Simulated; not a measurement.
# Which isomer of ClH6N3Si gives these data?

These gas-phase data were calculated for one isomer of ClH6N3Si at PBE0-D4/def2-SVP (harmonic, unscaled wavenumbers; equilibrium rotational constants with average atomic masses):

| Item | Value |
| --- | --- |
| rotational constants | 3.574, 2.261, 2.261 GHz |
| all wavenumbers above 1500 cm⁻¹ | 3725, 3724, 3724, 3620, 3619, 3619, 1535, 1532, 1532 |

Candidates:

(1) `NN[Si@H](N)Cl`, a singlet
(2) `N[Si](N)(N)Cl`, a singlet

Assign the data to one candidate and say why.

Candidate (2). No mode falls between 2000 and 2380 cm⁻¹, where the Si–H stretch of (1) would stand.

The same quantities for all candidates:

|  | rotational constants (GHz) | wavenumbers above 1500 cm⁻¹ | E above the lowest, PBE0-D4/def2-SVP (kcal/mol) |
| --- | --- | --- | --- |
| (1) | 4.019, 2.202, 1.756 | 3723, 3625, 3615, 3585, 3491, 2242, 1673, 1529 | 51.5 |
| (2) | 3.574, 2.261, 2.261 | 3725, 3724, 3724, 3620, 3619, 3619, 1535, 1532, 1532 | 0.0 |

Each candidate is one conformer. Programs: an electronic-structure code.

Time and hardware: 4 timed runs behind this (inputs of 11 atoms) needed 14 to 81 s of wall time each, on 2 threads of Intel Xeon Gold 6455B (Sapphire Rapids). The hosts were shared, so the times are rough. The program was a development build.
